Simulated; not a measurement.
Question: At XLI, configuration [Kr] 4d9 (the NIST ground configuration). Calculated with a radial shooting solver on a logarithmic mesh with Libxc functionals: scalar-relativistic Kohn-Sham, LDA (Slater exchange, VWN5 correlation), spin-polarised, spherical densities, finite nucleus; open shells are filled with parallel spins first (spin-orbit coupling, left out, can overturn this in heavy ions); Fermi nuclear charge, rms radius 5.5391 fm. Some entries of the table are withheld. Estimate them.

| orbital | occ. | eigenvalue (eV) | <r> (bohr) |
|---|---|---|---|
| 1s up | 1 | -97507.41 | 0.01530 |
| 1s down | 1 | -97507.35 | 0.01530 |
| 2s up | 1 | -19097.83 | 0.06436 |
| 2s down | 1 | -19096.62 | 0.06436 |
| 2p up | 3 | -16513.55 | 0.05885 |
| 2p down | 3 | -16512.51 | 0.05885 |
| 3s up | 1 | -5949.537 | 0.1651 |
| 3s down | 1 | -5948.736 | 0.1651 |
| 3p up | 3 | -5213.729 | 0.1672 |
| 3p down | 3 | -5212.877 | 0.1672 |
| 3d up | 5 | -4503.980 | (1) |
| 3d down | 5 | -4502.888 | (2) |
| 4s up | 1 | (3) | (4) |
| 4s down | 1 | (5) | (6) |
| 4p up | 3 | -2275.639 | 0.3556 |
| 4p down | 3 | -2273.197 | 0.3557 |
| 4d up | 5 | -1998.335 | 0.3566 |
| 4d down | 4 | -1995.882 | 0.3567 |

Answer: 
(1) 3d up <r> (bohr): 0.1514
(2) 3d down <r> (bohr): 0.1514
(3) 4s up eigenvalue (eV): -2538.839
(4) 4s up <r> (bohr): 0.3403
(5) 4s down eigenvalue (eV): -2536.344
(6) 4s down <r> (bohr): 0.3403

Run time: the run behind this took 0.19 s (wall time) on one thread (processor not recorded).
